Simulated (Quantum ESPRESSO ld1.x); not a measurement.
Species: the californium ion Cf34+. Configuration: [Kr] 4d10 4f14 5s2 5p2. Method: scalar-relativistic Kohn-Sham, revPBE, spin-unpolarised, spherical densities, point nucleus; computed with ld1.x of Quantum ESPRESSO 7.5.

Unscreened Slater integrals over Kohn-Sham orbitals (cm^-1).

\begin{tabular}{lr}
integral & value \\ \hline
F0(5p,5p) & 330390 \\
F2(5p,5p) & 177330 \\
F0(5p,5s) & 343760 \\
G1(5p,5s) & 226640 \\
F0(5p,4f) & 402590 \\
F2(5p,4f) & 134750 \\
G2(5p,4f) & 40335 \\
G4(5p,4f) & 38328 \\
F0(5p,4d) & 399720 \\
F2(5p,4d) & 139100 \\
G1(5p,4d) & 39339 \\
G3(5p,4d) & 40396 \\
F0(5s,5s) & 359980 \\
F0(5s,4f) & 430630 \\
G3(5s,4f) & 50160 \\
F0(5s,4d) & 427270 \\
G2(5s,4d) & 52845 \\
F0(4f,4f) & 652070 \\
F2(4f,4f) & 342120 \\
F4(4f,4f) & 222390 \\
F6(4f,4f) & 162420 \\
F0(4f,4d) & 629780 \\
F2(4f,4d) & 314090 \\
F4(4f,4d) & 203900 \\
G1(4f,4d) & 334770 \\
G3(4f,4d) & 226340 \\
G5(4f,4d) & 164890 \\
F0(4d,4d) & 618930 \\
F2(4d,4d) & 315790 \\
F4(4d,4d) & 213880 \\
\end{tabular}

Derived for the open shells (J is the average intra-shell exchange parameter used in DFT+U). 5p: J = F2/5 = 35470 cm^-1.

Cost: the run behind this took 0.71 s of wall time on one thread of Intel Xeon at 2.6 GHz. The host was shared with other jobs, which can slow a run.
